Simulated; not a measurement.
Reactions of H$_{4}$InNO (`[NH2][InH][OH]`).

Program: an electronic-structure code. Geometries: PBE0-D4/def2-TZVP. ΔE: electronic, gas phase. CBS: MP2 limit from def2 TZ/QZ plus the TZ coupled-cluster correction, frozen cores. This one scheme is used for every species, atoms too. No spin–orbit coupling; open shells (•) take unrestricted orbitals. Spin–orbit coupling would lower the free atoms: a little for O; strongly for In. Elements past krypton have def2 core potentials. Bonds to Br, In are less sure, by a few kJ/mol each and by 10 to 20 or more in all where they break to atoms, as the def2 sets lack core-valence functions. Scalar relativity is left out up to krypton. One conformer a species, not always the lowest.

(1) Order these by ΔE at CCSD(T)/CBS, lowest first. (Best estimate.)
A. `[NH2][InH][OH]` + H₂ → `[OH][InH2]` + NH₃
B. `[NH2][InH][OH]` → 4 H• + In• + N• + O•
C. `[NH2][InH][OH]` + H₂ → `[NH2][InH2]` + H₂O
D. `[NH2][InH][OH]` + HBr → `[NH2][InH][Br]` + H₂O
E. `[NH2][InH][OH]` → H• + `[NH2][In][OH]`•
F. `[NH2][InH][OH]` → `[NH2][InH]`• + `[OH]`•
G. `[NH2][InH][OH]` + H₂S → `[OH][InH][SH]` + NH₃
H. `[NH2][InH][OH]` + CH₃NH₂ → `N[CH2][InH][NH2]` + H₂O

Largest T1 diagnostic: 0.021, for `[NH2][In][OH]`•.

Answers

(1) D (-1.18 eV), G (-0.84 eV), A (-0.03 eV), C (+0.16 eV), H (+0.71 eV), E (+3.25 eV), F (+4.23 eV), B (+21.44 eV).

Wall times of runs on species here (2 to 11 atoms): PBE0-D4/def2-TZVP relaxation (15 runs), 0.15 to 26 s each on 2 to 4 threads; PBE0-D4/def2-TZVP vibrational analysis (13 runs), 0.15 to 66 s each on 2 threads. They ran on AMD EPYC 7R13 or Arm Neoverse V1 (where recorded). Some hosts were shared with other jobs. The program was a development build.
